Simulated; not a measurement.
Isoelectronic series with 6 electrons, each ion in its NIST ground configuration. Calculated with a radial shooting solver on a logarithmic mesh with Libxc functionals: scalar-relativistic Kohn-Sham, BLYP, spin-polarised, spherical densities, point nucleus; open shells are filled with parallel spins first (spin-orbit coupling, left out, can overturn this in heavy ions). Total energies (hartree) and mean radii <r> (bohr) (* marks an orbital that is empty in some or all of the ions):

| ion | configuration | E (hartree) | 3s up* | 2p down* | 2p up | 2s down | 2s up | 1s down |
|---|---|---|---|---|---|---|---|---|
| Ce52+ | [He] 2s2 2p2 | -5088.4403 | 0.2376 | 0.08772 | 0.08748 | 0.1010 | 0.1008 | 0.02449 |
| Eu57+ | [He] 2s2 2p2 | -6076.1286 | 0.2156 | 0.07993 | 0.07973 | 0.09154 | 0.09136 | 0.02224 |
| Er62+ | [He] 2s2 2p2 | -7168.7407 | 0.1967 | 0.07329 | 0.07313 | 0.08342 | 0.08328 | 0.02030 |
| Ta67+ | [He] 2s2 2p2 | -8373.2325 | 0.1803 | 0.06757 | 0.06743 | 0.07634 | 0.07622 | 0.01860 |
| Pt72+ | [He] 2s2 2p2 | -9698.0172 | 0.1659 | 0.06258 | 0.06246 | 0.07009 | 0.06998 | 0.01709 |
| Bi77+ | [He] 2s2 2p2 | -11153.3804 | 0.1532 | 0.05818 | 0.05808 | 0.06450 | 0.06441 | 0.01574 |
| Ra82+ | [He] 2s2 2p2 | -12752.0694 | 0.1417 | 0.05427 | 0.05418 | 0.05945 | 0.05938 | 0.01451 |
| Np87+ | [He] 2s2 2p2 | -14510.1620 | 0.1312 | 0.05077 | 0.05069 | 0.05484 | 0.05478 | 0.01338 |
| Cf92+ | [He] 2s2 2p2 | -16448.3902 | 0.1217 | 0.04761 | 0.04754 | 0.05059 | 0.05054 | 0.01233 |
| Lr97+ | [He] 2s2 2p2 | -18594.2536 | 0.1129 | 0.04474 | 0.04468 | 0.04663 | 0.04658 | 0.01135 |
| Hs102+ | [He] 2s2 2p2 | -20985.5915 | 0.1046 | 0.04213 | 0.04207 | 0.04288 | 0.04285 | 0.01041 |

Run times: 11 timed runs behind this took 0.13 to 0.15 s of wall time each (median 0.14 s), on one thread (processor not recorded).
